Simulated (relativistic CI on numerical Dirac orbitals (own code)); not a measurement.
# Line list: Electric-dipole lines, Cf54+

Computed by Dirac-Coulomb-Breit CI, KLI orbitals optimised for each configuration, a model potential for QED, unscaled Slater integrals (own radial code, finite nucleus).

Configurations in the expansion (outside the closed core [Ar] 3d10): 4s2 4p6 4d8, 4s2 4p6 4d7 4f, 4s2 4p5 4d9, 4s2 4p5 4d8 4f, 4s 4p6 4d9, 4s 4p6 4d8 4f, 4s2 4p6 4d7 5s, 4s2 4p6 4d6 4f 5s, 4s2 4p6 4d7 5p, 4s2 4p5 4d8 5s, 4s2 4p6 4d7 5f, 4s2 4p6 4d6 5s 5p, 4p6 4d9 4f, 4s 4p6 4d7 4f 5s, 4s2 4p5 4d8 5d, 4s2 4p6 4d7 6p, 4s 4p6 4d8 5p, 4s2 4p5 4d8 5g, 4s2 4p6 4d7 6f, 4p6 4d9 5p, 4s2 4p5 4d8 6s, 4p6 4d8 4f 5s, 4s2 4p6 4d7 7p, 4p6 4d10, 4p5 4d10 4f, 4p6 4d9 5s, 4p5 4d10 5s, 4p5 4d9 4f 5s. Double excitations out of closed p, d and f shells are left out; levels of such configurations are missing from the list, as are those of other unlisted configurations, and high levels can miss mixing partners. These lack a partner that the ground configuration has and come out too high: 4s2 4p5 4d8 5d, 4s2 4p5 4d8 5g, 4s2 4p5 4d8 6s.

| λ vac (Å) | Lower | Upper | A (s⁻¹) | gf | Branching (%) |
| --- | --- | --- | --- | --- | --- |
| 17.722 | 4s2 4p6 4d8 3F_3 [4] | 4s2 4p5 4d9 3P°_2 [399] | 6.57e+12 | 1.55e+00 | 31.2 |
| 17.874 | 4s2 4p6 4d8 3P_2 [5] | 4s2 4p5 4d9 3P°_2 [399] | 8.07e+12 | 1.93e+00 | 38.3 |
| 17.944 | 4s2 4p6 4d8 3P_1 [6] | 4s2 4p5 4d9 3P°_2 [399] | 6.44e+12 | 1.55e+00 | 30.5 |
| 27.739 | 4s2 4p6 4d8 3F_4 [1] | 4s2 4p6 4d7 4f 3D°_3 [147] | 5.87e+12 | 4.74e+00 | 57.3 |
| 27.862 | 4s2 4p6 4d8 3F_4 [1] | 4s2 4p6 4d7 4f 3F°_3 [144] | 1.11e+12 | 9.02e-01 | 47.3 |
| 27.956 | 4s2 4p6 4d8 3F_4 [1] | 4s2 4p6 4d7 4f 3D°_3 [141] | 2.49e+12 | 2.04e+00 | 47.8 |
| 28.001 | 4s2 4p6 4d8 1D_2 [2] | 4s2 4p6 4d7 4f 1D°_2 [149] | 8.69e+12 | 5.11e+00 | 99.0 |
| 28.006 | 4s2 4p6 4d8 3F_3 [4] | 4s2 4p6 4d7 4f 3G°_3 [204] | 3.59e+12 | 2.95e+00 | 52.7 |
| 28.061 | 4s2 4p6 4d8 3P_2 [5] | 4s2 4p6 4d7 4f 3D°_2 [211] | 2.20e+12 | 1.30e+00 | 45.2 |
| 28.069 | 4s2 4p6 4d8 1D_2 [2] | 4s2 4p6 4d7 4f 1P°_1 [148] | 7.91e+12 | 2.80e+00 | 97.8 |
| 28.086 | 4s2 4p6 4d8 1D_2 [2] | 4s2 4p6 4d7 4f 3D°_3 [147] | 4.35e+12 | 3.60e+00 | 42.5 |
| 28.127 | 4s2 4p6 4d8 1S_0 [3] | 4s2 4p6 4d7 4f 1P°_1 [152] | 8.84e+12 | 3.15e+00 | 92.9 |
| 28.129 | 4s2 4p6 4d8 3F_4 [1] | 4s2 4p6 4d7 4f 1H°_5 [138] | 1.42e+12 | 1.85e+00 | 85.2 |
| 28.131 | 4s2 4p6 4d8 3F_4 [1] | 4s2 4p6 4d7 4f 3F°_4 [137] | 8.19e+12 | 8.75e+00 | 99.3 |
| 28.176 | 4s2 4p6 4d8 3F_4 [1] | 4s2 4p6 4d7 4f 3H°_5 [134] | 1.76e+12 | 2.31e+00 | 91.5 |
| 28.196 | 4s2 4p6 4d8 3P_1 [6] | 4s2 4p6 4d7 4f 3D°_1 [212] | 6.26e+12 | 2.24e+00 | 65.9 |
| 28.258 | 4s2 4p6 4d8 3P_2 [5] | 4s2 4p6 4d7 4f 3F°_2 [208] | 3.11e+12 | 1.86e+00 | 51.9 |
| 28.291 | 4s2 4p6 4d8 3F_4 [1] | 4s2 4p6 4d7 4f 3G°_5 [132] | 5.20e+12 | 6.86e+00 | 95.5 |
| 28.309 | 4s2 4p6 4d8 1D_2 [2] | 4s2 4p6 4d7 4f 3D°_3 [141] | 2.64e+12 | 2.22e+00 | 50.6 |
| 28.321 | 4s2 4p6 4d8 3F_3 [4] | 4s2 4p6 4d7 4f 3D°_2 [200] | 4.27e+12 | 2.56e+00 | 56.8 |
| 28.334 | 4s2 4p6 4d8 1G_4 [7] | 4s2 4p6 4d7 4f 1H°_5 [210] | 8.27e+12 | 1.09e+01 | 100.0 |
| 28.386 | 4s2 4p6 4d8 3P_2 [5] | 4s2 4p6 4d7 4f 3G°_3 [204] | 2.01e+12 | 1.70e+00 | 29.6 |
| 28.487 | 4s2 4p6 4d8 3F_3 [4] | 4s2 4p6 4d7 4f 3G°_4 [199] | 6.92e+12 | 7.58e+00 | 89.5 |
| 28.530 | 4s2 4p6 4d8 1G_4 [7] | 4s2 4p6 4d7 4f 3F°_4 [206] | 1.61e+12 | 1.77e+00 | 88.7 |
| 28.539 | 4s2 4p6 4d8 3P_2 [5] | 4s2 4p6 4d7 4f 1F°_3 [203] | 4.13e+12 | 3.53e+00 | 53.6 |
| 28.570 | 4s2 4p6 4d8 1G_4 [7] | 4s2 4p6 4d7 4f 1G°_4 [205] | 5.00e+12 | 5.51e+00 | 83.9 |
| 28.587 | 4s2 4p6 4d8 3F_2 [8] | 4s2 4p6 4d7 4f 3G°_3 [222] | 7.92e+12 | 6.79e+00 | 100.0 |
| 28.699 | 4s2 4p6 4d8 3P_2 [5] | 4s2 4p6 4d7 4f 3S°_1 [201] | 5.12e+12 | 1.90e+00 | 73.0 |
| 28.734 | 4s2 4p6 4d8 1G_4 [7] | 4s2 4p6 4d7 4f 1F°_3 [203] | 2.73e+12 | 2.37e+00 | 35.4 |
| 28.893 | 4s2 4p6 4d8 3P_1 [6] | 4s2 4p6 4d7 4f 3D°_2 [200] | 2.92e+12 | 1.82e+00 | 38.8 |
| 29.287 | 4s2 4p6 4d8 3P_0 [9] | 4s2 4p6 4d7 4f 1P°_1 [223] | 5.60e+12 | 2.16e+00 | 84.6 |
| 30.050 | 4s2 4p6 4d8 3F_2 [8] | 4s2 4p6 4d7 4f 3F°_2 [218] | 3.97e+12 | 2.69e+00 | 99.8 |
| 32.299 | 4s2 4p6 4d7 4f 3G°_4 [10] | 4s2 4p5 4d8 4f 3F_3 [266] | 2.30e+12 | 2.52e+00 | 54.6 |
| 32.302 | 4s2 4p6 4d7 4f 3I°_7 [30] | 4s2 4p5 4d8 4f 3H_6 [306] | 3.02e+12 | 6.14e+00 | 69.4 |
| 32.309 | 4s2 4p6 4d7 4f 3H°_6 [15] | 4s2 4p5 4d8 4f 3G_5 [278] | 2.12e+12 | 3.65e+00 | 57.1 |
| 32.356 | 4s2 4p6 4d7 4f 5I°_8 [27] | 4s2 4p5 4d8 4f 5H_7 [303] | 3.67e+12 | 8.65e+00 | 82.2 |
| 32.429 | 4s2 4p6 4d7 4f 3I°_7 [16] | 4s2 4p5 4d8 4f 3H_6 [276] | 2.84e+12 | 5.81e+00 | 79.7 |
| 32.492 | 4s2 4p6 4d7 4f 5G°_5 [11] | 4s2 4p5 4d8 4f 3G_4 [265] | 2.29e+12 | 3.27e+00 | 62.1 |
| 32.915 | 4s2 4p6 4d7 4f 3H°_6 [15] | 4s2 4p5 4d8 4f 3H_5 [262] | 1.30e+12 | 2.32e+00 | 47.1 |
| 34.126 | 4s2 4p6 4d7 4f 5G°_5 [11] | 4s2 4p5 4d8 4f 3H_5 [246] | 1.06e+12 | 2.03e+00 | 63.9 |
| 34.225 | 4s2 4p6 4d7 4f 3H°_6 [15] | 4s2 4p5 4d8 4f 3H_6 [248] | 1.66e+12 | 3.78e+00 | 79.7 |
| 34.334 | 4s2 4p6 4d7 4f 5I°_8 [27] | 4s2 4p5 4d8 4f 5I_8 [273] | 1.65e+12 | 4.97e+00 | 83.5 |
| 34.394 | 4s2 4p6 4d7 4f 3I°_7 [16] | 4s2 4p5 4d8 4f 3I_7 [247] | 1.80e+12 | 4.80e+00 | 87.7 |
| 34.641 | 4s2 4p6 4d8 3F_4 [1] | 4s2 4p5 4d9 3F°_4 [42] | 5.51e+11 | 8.92e-01 | 98.3 |
| 34.923 | 4s2 4p6 4d8 3F_4 [1] | 4s2 4p6 4d7 4f 3G°_5 [39] | 6.36e+11 | 1.28e+00 | 100.0 |

Terms are leading LS components. Brackets give the number of a level in order of energy, since labels repeat. The list gives strong lines, with weight on those to low levels, without lines whose two gauges differ by over a factor of 2.5, among the lowest 400 of 5120 levels, so that lines to higher ones, which can be the strongest, are missing. Levels whose partners in the same complex of configurations lie outside the list can be far off, and so can their lines. Rates are taken at the computed energies, electric ones in the length gauge.

At this charge energies of transitions that change n are usually good to better than 1 %, and those within a shell (Δn = 0) to a few per cent.

(1) From the table, what is the radiative lifetime of 4s2 4p5 4d9 3P°_2?

Results:

(1) The listed rates from this level add up to about 2.11e+13 s⁻¹, 100 % of its decay; with all channels τ = 4.74e-14 s.

LS names give the leading component of a level, which can be under half, so a name can repeat, a term be missing and a line seem to break the LS rules.

Time and hardware: the run behind this took 6.3 s of wall time on one thread of Arm Neoverse V1. The host was shared with other jobs.
